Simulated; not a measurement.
The structure below was handed to an optimiser as a first guess. GeF4, start shape: square pyramidal with the centre at the apex.

```xyz
5

Ge     0.0000     0.0000     0.6060
F      1.6244     0.0000    -0.1515
F      0.0000     1.6244    -0.1515
F     -1.6244     0.0000    -0.1515
F      0.0000    -1.6244    -0.1515
```
Charge 0, spin multiplicity 1.

Problem. What does the optimisation end at, by PBE-D3(BJ)/def2-TZVP, restricted as run?

Solution. After 5 energy evaluations the energy has fallen by 64.4 kcal/mol and the intended bonds are there, in a shape that is square planar. The end point (D4h): first-order saddle, 164i cm⁻¹. The lowest imaginary mode moves mainly F2, F3, F4, F5.
Displaced along the imaginary mode, the structure relaxes by a further 40.2 kcal/mol and now the bonds are those of the previous point, in a shape that is tetrahedral (now against before: sorted bond angles differing by up to 71°). The end point (Td): minimum.

Final geometry:
Distances (Å): Ge1–F2 1.717, Ge1–F3 1.717, Ge1–F4 1.717, Ge1–F5 1.717; angles (°): F2–Ge1–F3 109.5, F2–Ge1–F4 109.5, F2–Ge1–F5 109.5, F3–Ge1–F4 109.5, F3–Ge1–F5 109.5, F4–Ge1–F5 109.5.

Bonds are judged by distance (1.2 times the sum of covalent radii, 1.32 for bridging hydrogen, 1.5 where pieces are held stiffly; atoms across a flat four-ring of two O, N, S or halogen bridges, and doubly bridged s-block atoms, are not joined).
